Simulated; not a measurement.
The numbers below are computed, except where a source is named.
Spin polarisation of the 5f9 shell in neutral berkelium. Start: [Rn] 5f(up 4.5, down 4.5) 7s2; electrons of 5f are moved from spin down to spin up, other shells keep equal spins. Level of theory: scalar-relativistic Kohn-Sham, PBE, spin-polarised, spherical densities, finite nucleus; Fermi nuclear charge, rms radius of each element as measured or else 0.836 A^(1/3) + 0.57 fm (a radial shooting solver on a logarithmic mesh with Libxc functionals). Estimate the energy gained and the exchange splitting at a moment of 5 Bohr magnetons.

Answer. At moment 5 the spin-polarisation energy is -3.419 eV and the 5f exchange splitting 2.734 eV, that is 0.547 eV per Bohr magneton; E = -I m^2/4 would give I = 0.547 eV.

Of two timed runs behind this, the shorter took 0.46 s of wall time and the longer 0.47 s, on one thread (processor not recorded).
